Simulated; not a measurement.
**From B to In: the atomisation energy (no zero-point term)**

Gas-phase molecules, one atom swapped for its congeners: BH(CH3)2(OH2); AlH(CH3)2(OH2); GaH(CH3)2(OH2); InH(CH3)2(OH2). All are singlets with charge 0.

Shapes, held fixed at every level: PBE0-D4/def2-TZVP. Flexible molecules stand in one conformer, not always the lowest. Programs: an electronic-structure code. Values in eV.

Task: How should the atomisation energy change along the series?

Result: At CCSD(T)/def2-TZVPP the atomisation energy falls at every step, from 48.21 to 43.37 eV. Every level shows the same order. For atoms past krypton def2 sets carry core potentials with scalar relativity. Relativity is left out for Ga. Outer-core shells of Ga, In are correlated in most correlated rows, in sets that cover them unevenly. Spin-orbit coupling, which grows down the group, is left out (summed over each molecule's free atoms 0.02, 0.03, 0.09, 0.20 eV). Coupled cluster in double- or triple-zeta sets underbinds by a few per cent against its basis-set limit. CCSD also lacks the triples, which bind further.

```
              level  BH(CH3)2(OH2)  AlH(CH3)2(OH2)  GaH(CH3)2(OH2)  InH(CH3)2(OH2)
B3LYP-D4/def2-TZVPP          49.28           46.49           45.26           43.92
BHLYP-D4/def2-TZVPP          48.17           45.51           44.28           42.94
 wB97M-V/def2-TZVPP          49.40           46.68           45.45           44.24
 wB97X-V/def2-TZVPP          49.18           46.55           45.43           44.16
   CCSD(T)/def2-SVP          47.15           44.37           43.35           41.92
    CCSD/def2-TZVPP          47.69           45.17           44.27           42.86
 CCSD(T)/def2-TZVPP          48.21           45.64           44.76           43.37
```

Cost: 24 timed runs behind this (inputs of 13 atoms) took 3.2 s to 4.8 min of wall time each (median 8.5 s), on 2 to 4 threads of AMD EPYC 7R13 or Arm Neoverse V2 (where recorded), plus one NVIDIA H100 GPU for 2 of the runs. Among them: BHLYP-D4/def2-TZVPP single point (4 runs), 3.2 to 4.4 s each on 2 to 4 threads; CCSD(T)/def2-TZVPP single point (4 runs), 8.5 s to 4.8 min each on 2 to 4 threads, plus one NVIDIA H100 GPU for 2 of the runs. Each time covers all that its run computed. Some hosts and some GPUs were shared, and the program was a development build.
